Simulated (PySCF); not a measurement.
Species: `C#C[Si@@H](CC)S[SiH2]N`. The columns A, B, C and D hold Mulliken, IAO, Hirshfeld and ESP-fitted charges (e) of one PBE0/pcSseg-1 density (PySCF), in a shuffled order. Coordinates in Å (GFN2-xTB); the density's dipole moment is (0.72, 0.02, -1.62) D.

```tsv
atom	x	y	z	A	B	C	D
C1	-0.843	-2.585	-1.029	-0.293	-0.215	-0.186	-0.079
C2	-0.630	-1.439	-0.732	-0.180	-0.166	-0.334	-0.151
Si3	-0.281	0.292	-0.175	+0.385	+0.803	+0.852	+0.355
C4	-1.853	1.043	0.574	+0.029	-0.566	-0.529	-0.152
C5	-2.997	1.076	-0.430	-0.329	-0.298	-0.412	-0.116
S6	1.199	0.233	1.394	-0.441	-0.568	-0.448	-0.188
Si7	2.862	-0.713	0.425	+0.684	+0.711	+0.838	+0.346
N8	3.318	0.331	-0.862	-0.954	-0.626	-0.848	-0.314
H9	-1.036	-3.584	-1.301	+0.284	+0.062	+0.203	+0.098
H10	0.235	1.064	-1.308	-0.055	-0.032	-0.117	-0.074
H11	-2.157	0.469	1.450	+0.047	+0.155	+0.155	+0.043
H12	-1.649	2.056	0.926	+0.036	+0.149	+0.152	+0.042
H13	-3.888	1.525	0.007	+0.083	+0.122	+0.144	+0.043
H14	-2.722	1.655	-1.309	+0.088	+0.118	+0.137	+0.039
H15	-3.246	0.068	-0.756	+0.095	+0.128	+0.144	+0.037
H16	2.453	-1.964	-0.194	-0.097	-0.074	-0.133	-0.080
H17	3.802	-0.891	1.528	-0.123	-0.098	-0.150	-0.086
H18	4.060	0.051	-1.481	+0.375	+0.193	+0.264	+0.120
H19	3.364	1.323	-0.690	+0.365	+0.199	+0.267	+0.116
```

Which column most likely holds the ESP-fitted charges?

A. Σ q r misses the density's dipole by 0.03 D (A), 0.83 D (C), 1.03 D (D), 1.65 D (B). Charges fitted to the outside potential are the only set here that is tied to the molecule's multipoles.

And the Hirshfeld charges?

D. The mean sizes are 0.130 e (D), 0.260 e (A), 0.278 e (B), 0.332 e (C), and Hirshfeld charges are commonly the smallest of these schemes.

As computed, A = ESP-fitted, B = Mulliken, C = IAO, D = Hirshfeld. Hydrogens on carbon: ESP-fitted +0.04 to +0.28, Mulliken +0.06 to +0.16, IAO +0.14 to +0.20, Hirshfeld +0.04 to +0.10 e.

The IAO scheme projects the occupied orbitals on a minimal set of polarised atomic orbitals and counts the electrons in each atom's part of it. The ESP scheme is a least-squares fit of atom-centred charges to the potential on four shells outside the van der Waals surface, with the total charge fixed.

Isolated species at its GFN2-xTB geometry (one conformer only).

The values belong to the conformer `[CH:1]#[C:2][Si@@H:3]([CH2:4][CH3:5])[S:6][SiH2:7][NH2:8]`: C2–Si3–C4–C5 -60°, C2–Si3–S6–Si7 59°, Si3–S6–Si7–N8 62°, H–N8–Si7–S6 -177°, H–N8–Si7–S6 44°.

Cost: the PBE0/pcSseg-1 NMR shielding run behind this (19 atoms in its input) needed 60 s of wall time on one thread of Arm Neoverse N1, with a peak memory of 1 GiB. The host was shared, so the time is rough.
